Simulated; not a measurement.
Neutral livermorium inside a hard spherical wall (all orbitals vanish at R), configuration held at [Rn] 5f14 6d10 7s2 7p4 and not refilled when levels cross. All-electron calculation, scalar-relativistic Kohn-Sham, LDA (Slater exchange, Perdew-Wang correlation), spin-polarised, spherical densities, finite nucleus; open shells are filled with parallel spins first (spin-orbit coupling, left out, can overturn this in heavy ions); Fermi nuclear charge, rms radius 6.12 fm (estimated from 0.836 A^(1/3) + 0.57 fm). Program: a radial shooting solver on a logarithmic mesh with Libxc functionals. Eigenvalues in eV for spin up, with the zero of energy where the potential of the charges vanishes at infinity; a dash marks a level that is unbound or too diffuse for the functional's potential to be trusted. A positive occupied level is held by the wall or, in an anion where self-interaction has pushed it up, behind a barrier. The pressure on the wall is -dE/dV.

| R (bohr) | E (hartree) | kinetic (hartree) | e(6p) | e(6d) | e(7s) | e(7p) | e(7d, empty) | e(6f, empty) | pressure (GPa) |
|---|---|---|---|---|---|---|---|---|---|
| free | -51620.5952 | 70642.262 | -94.628 | -26.617 | -21.966 | -5.779 | - | - | 0 |
| 20 | -51620.5952 | 70642.262 | -94.628 | -26.617 | -21.966 | -5.779 | 0.631 | 1.492 | < 0.0001 |
| 12 | -51620.5951 | 70642.263 | -94.624 | -26.614 | -21.962 | -5.776 | 1.099 | 3.292 | 0.000659 |
| 8 | -51620.5903 | 70642.304 | -94.386 | -26.380 | -21.747 | -5.582 | 2.537 | 6.102 | 0.217 |
| 5 | -51620.3945 | 70643.382 | -91.179 | -23.330 | -19.051 | -2.381 | 10.796 | 13.717 | 24.2 |
| 3.5 | -51618.9257 | 70650.375 | -81.833 | -14.795 | -10.722 | 10.775 | 35.730 | 28.668 | 508 |
| 1.5 | -51502.3570 | 71074.325 | 77.957 | 179.36 | 306.37 | 439.92 | 564.84 | 297.70 | 365000 |

Cost: 7 timed runs behind this took 0.42 to 0.48 s of wall time each (median 0.45 s), on one thread (processor not recorded).
